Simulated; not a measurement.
The numbers below are computed, except where a source is named.
Species: Lu64+. Configuration: [He] 2s2 2p2.5 3p0.5 (fractional occupations, a model configuration).

Level of theory: Dirac Kohn-Sham, exchange-only PBE, spin-unpolarised, spherical densities, point nucleus; open shells fill j = l - 1/2 first (a radial shooting solver on a logarithmic mesh with Libxc functionals).

Energy parts (eV):
| part | energy |
|---|---|
| total | -227201.03 |
| kinetic | 266733.45 |
| electron-nucleus | -502586.15 |
| Hartree | 11196.47 |
| exchange | -2544.81 |

Orbitals (lengths in bohr, moments of r in powers of bohr):
[
 {"orbital": "1s1/2", "occ.": "2", "eigenvalue (eV)": "-69853.62", "<r^4>": "6.976e-07", "<r>": "0.01927"},
 {"orbital": "2s1/2", "occ.": "2", "eigenvalue (eV)": "-16644.96", "<r^4>": "0.00009213", "<r>": "0.07863"},
 {"orbital": "2p1/2", "occ.": "2", "eigenvalue (eV)": "-16344.27", "<r^4>": "0.00005406", "<r>": "0.06485"},
 {"orbital": "2p3/2", "occ.": "0.5", "eigenvalue (eV)": "-15129.32", "<r^4>": "0.00007461", "<r>": "0.07190"},
 {"orbital": "3p1/2", "occ.": "0.5", "eigenvalue (eV)": "-6938.567", "<r^4>": "0.001840", "<r>": "0.1729"},
 {"orbital": "3p3/2", "occ.": "0", "eigenvalue (eV)": "-6593.688", "<r^4>": "0.002265", "<r>": "0.1831"}
]

The highest occupied level is 3p1/2 at -6938.6 eV. Summed over all electrons, <r^2> = 0.04659 bohr^2, which gives a Langevin (diamagnetic) susceptibility term of -0.0369 x 10^-6 cm^3/mol. The density falls to 0.001 e/bohr^3 at r = 0.48 bohr.

Time and hardware: the calculation behind this took 0.05 s (wall time) on one thread (processor not recorded).
